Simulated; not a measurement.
A set of 12 reactions (group exchange), with CCSD(T)/CBS values in kJ/mol:

```
                                                                      reaction      ΔE
`BSC(=C)[SiH3]` + `[CH3][SbH][CH3]` → `[BH2][Sb]([CH3])[CH3]` + `C=C([SiH3])S`   102.2
                                 `O[SiH](S)Cl` + `CCl` → `O[SiH](Cl)CCl` + H₂S    62.7
                      2 `[OH][GeH2][GeH3]` → `[GeH3][GeH2][GeH2][GeH3]` + `OO`   326.8
         `C[CH2][SbH][SiH3]` + `C=C=C(N)F` → `[NH2][SbH][SiH3]` + `C=C=C(F)CC`   -24.3
                `BC/N=C/[SeH]` + `[F][InH][F]` → `[F][In]([F])[SeH]` + `BCN=C`  -130.0
                    `[F][GaH][ZnH]` + `C=CBr` → `C=[CH][GaH][F]` + `[ZnH][Br]`  -170.6
                           `O=C(O)O[SiH3]` + `CCCC` → `CCCCC(=O)O` + `O[SiH3]`     2.8
                                           `FC(S)S` + `C=C` → `C=CC(F)S` + H₂S   -40.7
     `[CH3][SnH2][GaH2]` + `[CH3][AlH2]` → `[CH3][SnH2][CH2][AlH2]` + `[GaH3]`    52.7
                    `[CH3][InH][CH2]Cl` + `NC=O` → `NC(=O)CCl` + `[CH3][InH2]`     2.9
                  `C[CH](Cl)[ZnH]` + `CO/C=C/O` → `C[O][ZnH]` + `CC(Cl)/C=C/O`  -115.5
                    `C[Se]C(C)=O` + `[CH3][GaH2]` → `[CH3][GaH][Se]C` + `CC=O`  -120.6
```

Calculated with an electronic-structure code (gas phase, PBE0-D4/def2-TZVP geometries, no zero-point term in ΔE). CCSD(T)/CBS adds triple-zeta CCSD(T) − MP2 to the extrapolated MP2 energy (def2 sets, frozen cores). This one scheme is used for every species. Double bonds are as drawn, so ΔE can hold a change between cis and trans. DFT in def2-TZVPP. B3LYP here is the variant with VWN-RPA as its local correlation; programs differ in this. def2 core potentials past Kr. For Br, Ga, Ge, In, Sb, Se, Sn outer-core shells are correlated without core-valence functions, which leaves a few kJ/mol of doubt a bond. Scalar relativity is left out up to krypton. One conformer a species, not always the lowest.

Q: Give the mean, mean absolute and largest difference (level minus CCSD(T)/CBS, kJ/mol) for: PBE-D4, PBE0-D4, B3LYP-D4, B2PLYP, r2SCAN, PBE0, B3LYP, HF/def2-TZVPP, MP2/def2-TZVPP, SCS-MP2/def2-TZVPP, CCSD/def2-TZVPP, CCSD(T)/def2-TZVPP, HF/def2-QZVPP, MP2/def2-QZVPP. (Estimate.)

A: The calculation gave: 
```tsv
level	mean	mean absolute	largest
PBE-D4	5.7	12.6	-32.1
PBE0-D4	3.3	9.1	-19.8
B3LYP-D4	3.9	7.1	16.7
B2PLYP	3.6	4.5	8.4
r2SCAN	4.5	7.4	14.2
PBE0	4.2	8.7	15.0
B3LYP	5.2	6.5	17.6
HF/def2-TZVPP	-0.1	12.8	42.2
MP2/def2-TZVPP	1.6	4.3	15.8
SCS-MP2/def2-TZVPP	1.7	3.7	15.8
CCSD/def2-TZVPP	-0.1	2.7	-6.4
CCSD(T)/def2-TZVPP	0.5	3.2	6.7
HF/def2-QZVPP	-0.1	13.3	47.6
MP2/def2-QZVPP	1.4	4.4	19.4
```

The largest T1 diagnostic in the set is 0.017, for `[F][InH][F]` (customary mark 0.02).

CCSD(T)/CBS is a level of theory with its own doubt, and the functionals carry their triple-zeta basis error, so these figures describe this set and don't rank the functionals.

Wall-clock times of runs on species here (3 to 17 atoms): PBE-D4/def2-TZVPP single point (46 runs), 0.2 to 24 s each on 2 to 4 threads, plus one NVIDIA H100 GPU for 3 of the runs; B3LYP-D4/def2-TZVPP single point (46 runs), 0.25 to 10 s each on 2 to 4 threads, plus one NVIDIA H100 GPU for 3 of the runs; PBE0-D4/def2-TZVP relaxation (46 runs), 0.6 s to 3.3 min each on 2 to 4 threads, plus one NVIDIA H100 GPU for 3 of the runs; PBE0-D4/def2-TZVP vibrational analysis (32 runs), 2.9 s to 4.4 min each on 2 to 4 threads, plus one NVIDIA H100 GPU for one of the runs. They ran on various AMD EPYC, Arm Neoverse and Intel Xeon processors (where recorded). Some hosts and some GPUs were shared, so the times are rough. The program was a development build.
